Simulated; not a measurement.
Trial structure: C2H6Si3, drawn as [SiH3][Si][Si]1=CC1.

```xyz
11

Si     2.7333    -0.0969     0.2684
C     -2.1427    -0.7779     0.1658
C     -2.3183     0.6396    -0.3003
Si    -0.7838     0.0801    -0.6266
Si     1.3001     0.2408    -1.4099
H      2.5127    -1.4359     0.8346
H      2.5108     0.9171     1.3098
H      4.1115     0.0056    -0.2338
H     -2.5440    -1.6680     0.6372
H     -2.3911     1.3665     0.5344
H     -2.9885     0.7290    -1.1796
```
Charge 0, spin multiplicity 1.

Level of theory: PBE0/def2-TZVP, restricted.

After 41 energy evaluations the energy has fallen by 77.9 kcal/mol and it rearranges. Against the intended bonding: No longer counted as bonds: C3–Si4 (1.67 → 2.79 Å). Newly counted as bonds: Si1–Si4 (3.63 → 2.37 Å), Si4–H6 (3.91 → 1.78 Å). The end point (C1): very flat minimum (lowest mode 11 cm⁻¹; its symmetry is not resolved).

Final geometry:
```xyz
11

Si     2.4579    -0.0218     0.1259
C     -1.4217    -0.2912     0.1629
C     -2.5889     0.2089    -0.2445
Si     0.1908     0.3993    -0.4170
Si     1.6794     1.5451    -1.4748
H      1.0877    -0.6679     0.6893
H      3.0475     0.4031     1.4272
H      3.1451    -1.2806    -0.2799
H     -1.4123    -1.1366     0.8459
H     -2.6532     1.0532    -0.9243
H     -3.5324    -0.2114     0.0893
```

Another start of this set ends 23.3 kcal/mol lower at this level (bonds 3 C–H, 4 C–Si, 3 H–Si, 2 Si–Si; C1). Bonds are judged by distance (1.2 times the sum of covalent radii, 1.32 for bridging hydrogen, 1.5 where pieces are held stiffly; atoms across a flat four-ring of two O, N, S or halogen bridges, and doubly bridged s-block atoms, are not joined).
